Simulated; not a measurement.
Consider the cleavage of the B–Ge bond: `C[B](F)[GeH3]` + HI → `CB(F)I` + GeH₄.

Computed with an electronic-structure code on PBE0-D4/def2-TZVP structures; ΔE is electronic, products minus reactants. CCSD(T)/CBS adds triple-zeta CCSD(T) − MP2 to the extrapolated MP2 energy (def2 sets, frozen cores). Functionals use def2-TZVPP. def2 core potentials past Kr. For Ge, I outer-core shells are correlated without core-valence functions, which leaves a few kJ/mol of doubt a bond. Scalar relativity is left out up to krypton.

```tsv
level	ΔE (eV)
r2SCANh-D4	-0.89
HF/def2-QZVPP	-0.92
```

(1) What does CCSD(T)/CBS give? (Best estimate.)

Largest T1 diagnostic among the species: 0.013.

Answers

(1) The calculation gave: -0.86 eV. The listed levels differ from it by -0.03, -0.06 eV.

Leaving LDA and LC-ωPBE aside and taking each functional with its dispersion term where it has one, the values, not all of them listed here, spread over 0.08 eV, from PBE-QIDH to BLYP-D4. From BLYP to BHLYP (50 % exact exchange), in def2-TZVPP and without D4, ΔE moves by −0.06 eV.

CCSD(T)/CBS has its own doubt, a few kJ/mol and more with outer-core shells, so smaller differences from it don't rank the levels.

Wall times of runs on species here (2 to 10 atoms): BLYP-D4/def2-TZVPP single point (4 runs), 0.3 to 1.5 s each; PBE0-D4/def2-TZVP vibrational analysis (4 runs), 3.6 s to 2.4 min each. They ran on 2 to 4 threads of AMD EPYC 9R45 (where recorded). Some hosts were shared with other jobs. The program was a development build.
